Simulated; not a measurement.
C₂H₁₀BGa⁺, that is GaMe2(k2-BH4) with one electron fewer. The state is a doublet with charge 1. Geometry r2SCAN-D4/def2-SVP, that of the neutral singlet; atoms count from 1.

```csv
atom,x (Å),y (Å),z (Å)
Ga1,0.0600,0.0988,0.2120
C2,1.9034,0.7413,0.2982
H3,1.9439,1.7785,0.6665
H4,2.3836,0.6982,-0.6906
H5,2.4919,0.1230,0.9957
C6,-1.3671,0.0596,1.5462
H7,-2.3061,-0.3118,1.1099
H8,-1.5442,1.0643,1.9618
H9,-1.0908,-0.5979,2.3865
B10,-0.5106,-0.7542,-1.7517
H11,0.2988,-0.7813,-2.6504
H12,-1.6274,-1.1898,-1.9147
H13,-0.6392,0.4798,-1.4024
H14,0.0040,-1.4087,-0.7671
```

(1) Estimate the Mulliken populations from the PBE0/def2-TZVP orbitals of the program.

(2) Where does the spin sit?

(3) And the Mayer bond orders between heavy atoms (over 0.3)?

Results:

(1) 
| atom | charge (e) | spin (α − β) |
| --- | --- | --- |
| Ga1 | 0.32 | 0.11 |
| C2 | -0.40 | 0.36 |
| H3 | 0.22 | 0.00 |
| H4 | 0.23 | 0.01 |
| H5 | 0.22 | 0.00 |
| C6 | -0.40 | 0.36 |
| H7 | 0.23 | 0.01 |
| H8 | 0.22 | 0.00 |
| H9 | 0.22 | 0.00 |
| B10 | -0.20 | 0.04 |
| H11 | 0.11 | 0.06 |
| H12 | 0.11 | 0.06 |
| H13 | 0.07 | 0.00 |
| H14 | 0.07 | 0.00 |
Mulliken values depend strongly on the basis.

(2) Summed by element: Ga 0.11, C 0.71, H 0.14, B 0.04, of 1 unpaired in all. Largest on single atoms: C2 0.36, C6 0.36, Ga1 0.11.

(3) Ga1–C2 0.83 (1.95 Å); Ga1–C6 0.83 (1.95 Å); Ga1–B10 0.54 (2.22 Å).
